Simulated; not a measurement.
Results of a calculation; reference values are marked as such.
Species: the germanium ion Ge+. Configuration: [Ar] 3d10 4s2 4p1 (the NIST ground configuration). Level of theory: scalar-relativistic Kohn-Sham, BLYP, spin-polarised, spherical densities, point nucleus; open shells are filled with parallel spins first (a radial shooting solver on a logarithmic mesh with Libxc functionals).

Local quantities along the radius. ELF = 1/(1 + alpha^2) is the electron localisation function; alpha = (tau - tau_W)/tau_unif compares the Pauli kinetic energy density with that of the uniform gas (summed over spins); -r V(r) is the screened charge that the Kohn-Sham potential of spin up presents (atomic units); r v_xc is r times the local exchange-correlation potential of spin up (hartree bohr); s = |grad rho|/(2 (3 pi^2)^(1/3) rho^(4/3)) is the reduced gradient. tau is taken from the large components.

r (bohr)    ELF    alpha  -r V(r)   r v_xc       s
0.002708  1.000  0.01882    31.69  -0.1163  0.4880
0.003583  1.000  0.01985    31.57  -0.1373  0.4701
0.004703  1.000  0.02156    31.43  -0.1634  0.4613
0.006173  0.999  0.02429    31.23  -0.1958  0.4603
0.008103  0.999  0.02865    30.98  -0.2351  0.4674
0.01072   0.999  0.03605    30.64  -0.2827  0.4839
0.01407   0.998  0.04855    30.21  -0.3350  0.5107
0.01847   0.995  0.07184    29.66  -0.3907  0.5509
0.02425   0.986   0.1195    28.98  -0.4449  0.6076
0.03182   0.951   0.2276    28.13  -0.4909  0.6807
0.04211   0.799   0.5020    27.05  -0.5229  0.7531
0.05527   0.466    1.070    25.79  -0.5399  0.7397
0.07255   0.290    1.564    24.29  -0.5613  0.5341
0.09523   0.425    1.164    22.58  -0.6502  0.3152
0.126     0.708   0.6422    20.59  -0.7907  0.3202
0.1654    0.799   0.5022    18.42  -0.8697  0.4641
0.2171    0.628   0.7702    16.07  -0.8608  0.6412
0.2849    0.256    1.703    13.59  -0.8067  0.5786
0.374     0.352    1.356    11.09  -0.8919  0.2353
0.4948    0.705   0.6464    8.608   -1.094  0.2789
0.6495    0.769   0.5480    6.404   -1.136  0.4784
0.8526    0.625   0.7754    4.696   -1.037  0.7311
1.119     0.313    1.483    3.508  -0.8829  0.9602
1.481     0.211    1.936    2.712  -0.7903  0.9084
1.944     0.459    1.086    2.238  -0.7830  0.8892
2.551     0.684   0.6793    1.901  -0.7271   1.256
3.348     0.547   0.9104    1.649  -0.6025   2.117
4.395     0.178    2.148    1.461  -0.4526   4.117
5.815     0.017    7.660    1.287  -0.2860   9.904
7.633     0.001    40.86    1.189  -0.1891   29.88

On this mesh the ELF has minima near r = 0.073, 0.33, 1.5 bohr, which separate the shells, and maxima near 0.17 (0.80), 0.65 (0.77), 2.6 (0.68).

Timing: the calculation behind this took 0.21 s on one thread (processor not recorded).
